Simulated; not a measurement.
Consider the formal exchange of groups at the Si–S bond: `N[SiH2]S[SiH](N)Cl` + `BC` → `BC[SiH](N)Cl` + `N[SiH2]S`.

Gas-phase electronic energies from the program, PBE0-D4/def2-TZVP geometries. CBS: MP2 limit from def2 TZ/QZ plus the TZ coupled-cluster correction, frozen cores. This one scheme is used for every species. Functionals use def2-TZVPP. Each species was taken in one conformer, which may not be the lowest.

`N[SiH2]S[SiH](N)Cl`:

Z-matrix (Å, degrees):
```
Si
S 1 2.172
N 1 1.706 2 117.3
H 1 1.481 2 108.0 3 123.0
H 1 1.482 2 102.5 3 -119.6
Si 2 2.107 1 98.4 3 -46.5
H 3 1.009 1 117.1 2 69.3
H 3 1.008 1 119.0 2 -67.8
N 6 1.710 2 109.5 1 -36.8
Cl 6 2.063 2 114.2 1 79.9
H 6 1.480 2 106.6 1 -164.9
H 9 1.008 6 119.5 2 166.0
H 9 1.008 6 119.3 2 -50.5
```

`BC`:

Cartesian coordinates in Å:
```
B -0.728 0.028 -0.491
C 0.558 -0.100 0.361
H -0.669 0.272 -1.664
H -1.813 -0.047 0.014
H 1.450 -0.406 -0.187
H 0.749 0.938 0.690
H 0.452 -0.685 1.276
```

`BC[SiH](N)Cl`:

Cartesian coordinates in Å:
```
B 1.785 1.017 -0.330
C 0.673 0.050 -0.779
Si -0.697 0.043 0.493
N -1.834 -1.160 0.093
Cl 0.180 -0.216 2.359
H 1.654 2.197 -0.489
H 2.772 0.617 0.213
H 0.996 -0.991 -0.885
H 0.149 0.376 -1.685
H -1.417 1.331 0.577
H -2.730 -1.167 0.555
H -1.532 -2.097 -0.121
```

`N[SiH2]S`:

Z-matrix (Å, degrees):
```
Si
S 1 2.151
N 1 1.706 2 111.5
H 1 1.484 2 111.6 3 -117.8
H 1 1.485 2 105.8 3 122.4
H 2 1.343 1 94.3 3 -148.1
H 3 1.006 1 122.1 2 53.2
H 3 1.006 1 120.4 2 -98.6
```

**Question.** Is it downhill or uphill in electronic energy at CCSD(T)/CBS, and by how much? (Best estimate.)

**Answer.** Computed: Uphill: ΔE = +57.0 kJ/mol.

**Question.** What do these levels give: ωB97X-V, r2SCAN, HF/def2-QZVPP, SCS-MP2/def2-QZVPP, HF/CBS(def2), MP2/CBS(def2)? (Best estimate.)

**Answer.** The program gave: ωB97X-V 57.4, r2SCAN 58.6, HF/def2-QZVPP 47.8, SCS-MP2/def2-QZVPP 57.4, HF/CBS(def2) 47.6, MP2/CBS(def2) 62.7 kJ/mol.

Largest T1 diagnostic among the species: 0.011.

The D4 term adds +12.5 kJ/mol with B3LYP and +7.1 kJ/mol with PBE0; it sums over pairs of atoms, weighted by their polarisabilities, and B3LYP, whose exchange is more repulsive, gets the larger term. In def2-TZVPP, CCSD(T) changes the Hartree–Fock value by +5.8 kJ/mol (the triples alone add +2.6 kJ/mol) and MP2 changes it by +11.5 kJ/mol.

B3LYP here is the variant with VWN-RPA as its local correlation; programs differ in this.

Wall times of runs on species here (7 to 13 atoms): PBE0-D4/def2-TZVPP single point (4 runs), 1.3 to 3.6 s each on 2 to 4 threads, plus one NVIDIA H100 GPU for one of the runs; wB97X-V/def2-TZVPP single point (4 runs), 3.7 to 8 s each on 2 to 4 threads, plus one NVIDIA H100 GPU for one of the runs; CCSD(T)/def2-TZVPP single point (4 runs), 7 s to 2.8 min each on 2 to 4 threads, plus one NVIDIA H100 GPU for one of the runs; PBE0-D4/def2-TZVP relaxation (4 runs), 12 to 72 s each on 2 to 4 threads, plus one NVIDIA H100 GPU for one of the runs. They ran on various AMD EPYC and Arm Neoverse processors (where recorded). Some hosts and some GPUs were shared, so the times are rough. The program was a development build.
